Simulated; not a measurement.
Results of a calculation; reference values are marked as such.
Polarisability of neutral seaborgium, [Rn] 5f14 6d4 7s2, at imaginary frequency. Level of theory: scalar-relativistic Kohn-Sham, LB94 model potential, spin-polarised, spherical densities, finite nucleus; open shells are filled with parallel spins first (spin-orbit coupling, left out, can overturn this in heavy ions); Fermi nuclear charge, rms radius 5.97 fm (estimated from 0.836 A^(1/3) + 0.57 fm) (a radial shooting solver on a logarithmic mesh with Libxc functionals). Response by self-consistent Sternheimer equations with the Hartree and adiabatic LDA kernel, the relativistic mass of each level held fixed and spin-orbit coupling left out.

| w (hartree) | alpha1(iw) (bohr^3) |
|---|---|
| 0.00266 | 50.82 |
| 0.0143 | 50.65 |
| 0.0360 | 49.73 |
| 0.0697 | 47.13 |
| 0.118 | 42.16 |
| 0.186 | 35.08 |
| 0.280 | 27.05 |
| 0.413 | 19.44 |
| 0.605 | 13.16 |
| 0.892 | 8.470 |
| 1.35 | 5.172 |
| 2.12 | 2.937 |
| 3.59 | 1.474 |
| 6.94 | 0.5780 |
| 17.5 | 0.1307 |

Static values: alpha1 = 50.82 bohr^3 (7.531 angstrom^3; uncoupled 103.4). C6 = 624.9, triple-dipole C9 = 21560 atomic units. One-pole (London) frequency 4 C6 / (3 alpha1^2) = 0.323 hartree, against 0.315 for minus the highest occupied eigenvalue. Recommended static value: 40 bohr^3 (Schwerdtfeger and Nagle, 2023 table).

The calculation behind this took 4.6 s (wall time) on one thread (processor not recorded).
